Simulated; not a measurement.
Molecule: C2H6Cl2GeO2 (charge 0, singlet). 
Coordinates optimised at B3LYP-D3(BJ)/def2-TZVP:
```
Ge
O 1 1.7599
C 2 1.4300 1 119.40
H 3 1.0892 2 106.77 1 177.23
H 3 1.0926 4 109.01 2 -120.31
H 3 1.0932 4 109.03 5 -118.97
O 1 1.7599 2 112.13 3 -63.65
C 7 1.4300 1 119.40 2 -63.65
H 8 1.0892 7 106.77 1 177.23
H 8 1.0926 9 109.01 7 -120.31
H 8 1.0932 9 109.03 10 -118.97
Cl 1 2.1383 2 111.28 3 53.96
Cl 1 2.1383 2 105.27 3 175.20
```
Charge 0, spin multiplicity 1.

Basis-set convergence of Hartree-Fock and CCSD correlation energies (hartree) with the program. Correlated levels leave the core frozen unless marked. No spin-orbit coupling. The frozen core is the preceding noble-gas configuration, with the filled d and f shells of earlier blocks. No relativistic terms.

```json
[
 {"basis": "def2-SVP", "functions": "154", "E(HF)": "-3222.71042", "E(corr, CCSD)": "-1.07098"},
 {"basis": "def2-TZVPP", "functions": "340", "E(HF)": "-3223.57236", "E(corr, CCSD)": "-1.36733"},
 {"basis": "def2-QZVPP", "functions": "637", "E(HF)": "-3223.65065", "E(corr, CCSD)": "-1.46269"}
]
```

Extrapolating the two largest sets (X = 3 and 4) as X^-3: E(corr) = (64·(-1.46269) - 27·(-1.36733))/37 = -1.5323 Eh, an estimate of the basis-set limit. The largest set recovers 95.5 % of it, the smallest 69.9 %.
